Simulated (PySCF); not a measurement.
Species: C5H9FSe.
Cartesian coordinates in Å at the PBE0-D3(BJ)/def2-SVP level; atoms count from 1:
```
atom  x, y, z in Å
C1     3.493    0.184   -0.284
C2     2.232    0.492    0.023
Se3    0.732   -0.464   -0.619
C4    -0.487   -0.084    0.861
C5    -1.878    0.272    0.372
C6    -2.581   -0.843   -0.366
F7    -2.626    0.605    1.488
H8     4.314    0.824    0.052
H9     3.752   -0.697   -0.878
H10    1.992    1.376    0.625
H11   -0.069    0.765    1.422
H12   -0.533   -0.952    1.535
H13   -1.817    1.172   -0.266
H14   -2.657   -1.735    0.274
H15   -2.036   -1.112   -1.284
H16   -3.595   -0.529   -0.650
```

Computed with PBE0-D3(BJ)/def2-SVP geometry optimisation, gas phase (PySCF).

Masses are those of the commonest isotopes; rigid-rotor values at the optimised geometry. The values belong to one conformer with, in the numbering `[CH2:1]=[CH:2][Se:3][CH2:4][C@@H:5]([CH3:6])[F:7]`, C1–C2–Se3–C4 153°, C2–Se3–C4–C5 137°, Se3–C4–C5–C6 64°.

(1) What are A, B and C (GHz)?

(2) What kind of rotor is it?

(3) Is it planar, by Δ = Ic − Ia − Ib?

(4) Give the other two planar moments, Paa and Pbb, and the rms extents of the mass along the axes.

(5) Where do the levels up to J = 3 lie, in K?

(6) Predict some low-J microwave lines.

Results:

(1) Ia = 106.95, Ib = 607.46, Ic = 693.88 u·Å²; 505379 MHz·u·Å²/I gives 4725, 831.9 and 728.3 MHz, that is A = 4.7252, B = 0.8319, C = 0.7283 GHz.

(2) A near-prolate asymmetric top. Ray's parameter κ = (2B − A − C)/(A − C) = -0.948; −1 is the prolate and +1 the oblate limit.

(3) Not planar: Δ = Ic − Ia − Ib = -20.54 u·Å². For a rigid frame Δ = −2 Σ m c², so Σ m c² = 10.27 u·Å² lies off the ab plane: 6.39 from hydrogen and 3.88 from heavier atoms. The atom farthest from that plane is 1.52 Å away.

(4) Paa = Σ m a² = (Ib + Ic − Ia)/2 = 597.19 and Pbb = Σ m b² = (Ia + Ic − Ib)/2 = 96.68 u·Å². With the mass M = 167.99 u, the rms extents √(P/M) along a, b and c are 1.89, 0.76, 0.25 Å.

(5) Above 0(0,0), as E/k:
J = 1: 1(0,1) 0.075, 1(1,1) 0.262, 1(1,0) 0.267
J = 2: 2(0,2) 0.225, 2(1,2) 0.407, 2(1,1) 0.421, 2(2,1) 0.982, 2(2,0) 0.982
J = 3: 3(0,3) 0.449, 3(1,3) 0.624, 3(1,2) 0.653, 3(2,2) 1.207, 3(2,1) 1.207, 3(3,1) 2.153, 3(3,0) 2.153
Those of J = 1 are B + C, A + C and A + B.

(6) The dipole components are |μa| = 0.69 D, |μb| = 0.09 D, |μc| = 0.15 D. The squared components, which scale the intensities, stand as 1.00 : 0.02 : 0.05 (a : b : c). Some of the stronger lines:

| type | branch | J(Ka,Kc) | MHz | lower level (cm⁻¹) |
| --- | --- | --- | --- | --- |
| a | Q | 2(1,1) ← 2(1,2) | 311 | 0.283 |
| a | R | 1(0,1) ← 0(0,0) | 1560 | 0.000 |
| a | R | 2(1,2) ← 1(1,1) | 3017 | 0.182 |
| a | R | 2(0,2) ← 1(0,1) | 3119 | 0.052 |
| a | R | 2(1,1) ← 1(1,0) | 3224 | 0.185 |
| c | Q | 2(1,2) ← 2(0,2) | 3792 | 0.156 |
| c | Q | 1(1,1) ← 1(0,1) | 3893 | 0.052 |
| c | R | 1(1,0) ← 0(0,0) | 5557 | 0.000 |
| c | R | 2(1,1) ← 1(0,1) | 7221 | 0.052 |
| c | Q | 2(2,1) ← 2(1,1) | 11680 | 0.293 |
| c | R | 2(2,0) ← 1(1,0) | 14906 | 0.185 |
| c | R | 2(2,1) ← 1(1,1) | 15007 | 0.182 |

Stationary, but not proved a minimum. These are rigid-rotor constants of the computed structure; measured ground-state constants (B0) also hold zero-point vibration. A rigid rotor knows nothing of internal rotation, which can split or shift real lines.

The run took about 6 min of CPU time (one thread, shared machine). That covers the optimisation of the geometry.
